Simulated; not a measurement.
C3HF5, SMILES `FC1C(F)(F)C1(F)F`. The species carries charge 0 and has multiplicity 1. The structure was optimised at the PBE0-D4/def2-TZVP level.

```xyz
9

F     0.330   -1.292    1.458
C     0.010   -0.122    0.884
C     0.705    0.295   -0.394
F     1.040    1.574   -0.545
F     1.608   -0.518   -0.924
C    -0.732   -0.120   -0.435
F    -1.034   -1.280   -1.000
F    -1.687    0.788   -0.624
H    -0.240    0.675    1.580
```

(1) What is the dipole moment at r2SCAN/def2-TZVPP? (Estimate.)

(2) And with PBE, B3LYP, ωB97M-V? (An estimate is asked.)

(3) Give the Mulliken charges with r2SCAN, B3LYP, PBE in def2-TZVPP. (Best estimate.)

Answers

(1) The calculation gave: 1.37 D, with components (-0.28, 0.87, 1.02) D in this frame, pointing from negative to positive charge.

(2) Computed: PBE 1.30 D, B3LYP 1.44 D, ωB97M-V 1.43 D.

(3) The program gave:
| atom | r2SCAN | B3LYP | PBE |
| --- | --- | --- | --- |
| F1 | -0.19 | -0.19 | -0.15 |
| C2 | 0.09 | 0.06 | 0.03 |
| C3 | 0.35 | 0.35 | 0.27 |
| F4 | -0.17 | -0.17 | -0.13 |
| F5 | -0.16 | -0.16 | -0.12 |
| C6 | 0.35 | 0.35 | 0.27 |
| F7 | -0.16 | -0.16 | -0.12 |
| F8 | -0.17 | -0.17 | -0.13 |
| H9 | 0.08 | 0.10 | 0.08 |

B3LYP here is the variant with VWN-RPA as its local correlation; programs differ in this.

Wall-clock times of runs on this molecule (9 atoms): PBE0-D4/def2-TZVPP single point, 3.4 s; B97M-V/def2-TZVPP single point, 11 s; wB97M-V/def2-TZVPP single point, 13 s; PBE0-D4/def2-TZVP relaxation, 28 s; PBE0-D4/def2-TZVP vibrational analysis, 3.2 min. They ran on 4 threads of Arm Neoverse V1. The hosts were shared with other jobs. The program was a development build.
